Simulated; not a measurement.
The numbers below are computed, except where a source is named.
Kinetic energies: the exact non-interacting value of the Kohn-Sham orbitals and orbital-free approximations, as 100 (|E| - |E exact|)/|E exact|, negative where the magnitude is too small. Species: O+ [He] 2s2 2p3; Am2+ [Rn] 5f7; Ar3+ [Ne] 3s2 3p3; Cs4+ [Kr] 4d10 5s2 5p3. Code: a radial shooting solver on a logarithmic mesh with Libxc functionals. Model: non-relativistic Kohn-Sham, exchange-only PBE, spin-polarised, spherical densities, point nucleus. Every spin shell is full or empty, so the densities are truly spherical. Functionals are evaluated on that one density, not self-consistently.

functional            O+     Am2+     Ar3+     Cs4+
exact (hartree)  74.3108  27693.8  523.695  7549.43
Thomas-Fermi       -8.94    -4.35    -7.10    -5.17
von Weizsacker    -21.36   -66.59   -40.97   -59.68
TF + vW           +69.70   +29.06   +51.93   +35.15
TF + vW/9          -0.20    -0.64    -0.54    -0.69
TF + vW/5          +6.79    +2.33    +4.70    +2.89
LC94               +0.13    +0.04    +0.16    +0.05
APBEK              +0.21    +0.06    +0.28    +0.09
revAPBEK           +0.81    +0.19    +0.62    +0.26
Perdew 92          -0.18    -0.63    -0.53    -0.68
Thakkar            +0.17    -0.81    -0.09    -0.62
Pearson            -2.98    -0.77    -1.47    -0.91
LKT               +43.34   +14.93   +29.55   +18.50
DePristo-Kress     -0.62    -0.19    +0.07    -0.13
Ernzerhof          +1.18    -0.45    +0.05    -0.43

Cost: 4 timed runs behind this took 0.06 to 0.23 s of wall time each, on one thread (processor not recorded).
